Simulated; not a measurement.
The titanium ion Ti4+, configuration [He] 2s2 2p5.5 3s2 3p6 4f0.5 (fractional occupations, a model configuration).

Calculated with a radial shooting solver on a logarithmic mesh with Libxc functionals: scalar-relativistic Kohn-Sham, PBE, spin-polarised, spherical densities, finite nucleus; open shells are filled with parallel spins first; Fermi nuclear charge, rms radius 3.5921 fm.

Energy parts (eV):
part                      energy
total                 -22888.004
kinetic                23086.235
electron-nucleus      -53212.387
Hartree                 8311.145
exchange-correlation   -1072.997

Orbitals (lengths in bohr, moments of r in powers of bohr):
orbital  occ.  eigenvalue (eV)     <r^2>
1s up       1        -4960.981  0.006512
1s down     1        -4959.515  0.006508
2s up       1        -618.2238    0.1225
2s down     1        -615.6567    0.1229
2p up       3        -527.6892    0.1009
2p down   2.5        -524.7248    0.1013
3s up       1        -123.0060     1.035
3s down     1        -122.7305     1.036
3p up       3         -98.2154     1.142
3p down     3         -97.9116     1.144
3d up       0         -60.2090     1.377
3d down     0         -59.9018     1.375
4s up       0         -40.7643     6.124
4s down     0         -39.9025     5.910
4p up       0         -34.1901     7.445
4f up     0.5         -18.0665     14.22
5f up       0         -10.9871     45.19

The highest occupied level is 4f up at -18.066 eV. The configuration is held as typed, so some empty levels lie below it. Spin moment in Bohr magnetons: 1. The spin density at the nucleus is -0.298 e/bohr^3 (1s -1.541, 2s 1.117, 3s 0.127). The density falls to 0.001 e/bohr^3 at r = 3.56 bohr.

Timing: the calculation behind this took 0.15 s on one thread (processor not recorded).
